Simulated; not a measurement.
The gradient vanishes at this geometry of C3H5Al (point group Cs).

```xyz
9

Al     1.9264    -0.0146     0.1803
C      0.0107    -0.1128     0.0037
C     -1.0779    -0.8487    -0.0773
C     -1.3555     0.6044    -0.1435
H      2.6474     1.4058     0.2088
H      2.7534    -1.3736     0.2954
H     -1.5061    -1.8471    -0.0889
H     -1.6145     1.0675    -1.1033
H     -1.7838     1.1192     0.7250
```
Charge 0, spin multiplicity 1.

Task: Minimum or saddle, according to PBE/def2-TZVP, restricted?

Result: Minimum. Vibrational wavenumbers (cm⁻¹): 55, 151, 191, 453, 526, 582, 727, 758, 840, 933, 966, 1002, 1051, 1134, 1459, 1672, 1874, 1887, 2988, 3051, 3169. Another start of this set ends 20.6 kcal/mol lower at this level (C=C=[CH][AlH2]; Cs). The multiplicity was held at 1; other spin states were not compared, and one may lie lower.
